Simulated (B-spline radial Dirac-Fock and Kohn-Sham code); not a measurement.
# Scattering functions of O⁺

System: O⁺, [He] 2s2 2p3, inside a Watson sphere of charge -1 and radius 2.4 Å (a model of the Madelung potential; inside it an electron's potential energy is raised by 6.0 eV).

Input of the calculation (task.json; shells as n, l, electrons):

```json
{"items": [{
  "Z": 8,
  "q": 1,
  "cfg": [[1, 0, 2], [2, 0, 2], [2, 1, 3]],
  "A": 16,
  "rrms": 2.6991,
  "watson": [-1, 2.4],
  "do": ["scatter"],
  "s": [0.0, 0.05, 0.1, 0.15, 0.2, 0.25, 0.3, 0.35, 0.4, 0.45, 0.5, 0.6, 0.7, 0.8, 0.9, 1.0, 1.1, 1.2, 1.4, 1.6, 1.8, 2.0, 2.5, 3.0, 3.5, 4.0, 5.0, 6.0],
  "pz": [0, 0.1, 0.14, 0.2, 0.28, 0.39, 0.55, 0.77, 1.1, 1.5, 2.2, 3.0, 4.3, 6.0, 8.4, 12.0, 17.0, 23.0, 33.0, 46.0, 65.0],
  "hv_scatter": [2000, 8047.8, 10000, 20000, 30000, 50000, 200000, 1000000]
}]}
```

Command: `python xray_run.py task.json out`

Method: relativistic Hartree-Fock (Dirac-Fock) wave functions, averaged over the configuration. Computed with a B-spline atomic structure program. f₀ is the Fourier transform of the spherical electron density, S the Waller-Hartree incoherent function, and s = sin θ/λ.

```
s (Å⁻¹)     f₀      S
      0  7.000  0.000
   0.05  6.864  0.185
    0.1  6.483  0.691
   0.15  5.925  1.395
    0.2  5.275  2.160
   0.25  4.611  2.883
    0.3  3.993  3.505
   0.35  3.452  4.008
    0.4  3.000  4.399
   0.45  2.635  4.697
    0.5  2.348  4.923
    0.6  1.953  5.235
    0.7  1.717  5.448
    0.8  1.569  5.617
    0.9  1.464  5.767
      1  1.378  5.906
    1.1  1.300  6.036
    1.2  1.224  6.157
    1.4  1.075  6.368
    1.6  0.930  6.537
    1.8  0.797  6.666
      2  0.677  6.761
    2.5  0.446  6.898
      3  0.294  6.956
    3.5  0.197  6.980
      4  0.135  6.991
      5  0.068  6.998
      6  0.037  6.999
```

f₀ starts at the number of electrons, 7, and has fallen to half at s ≈ 0.35 Å⁻¹. The sum of ⟨r²⟩ over the electrons is 7.486 bohr².
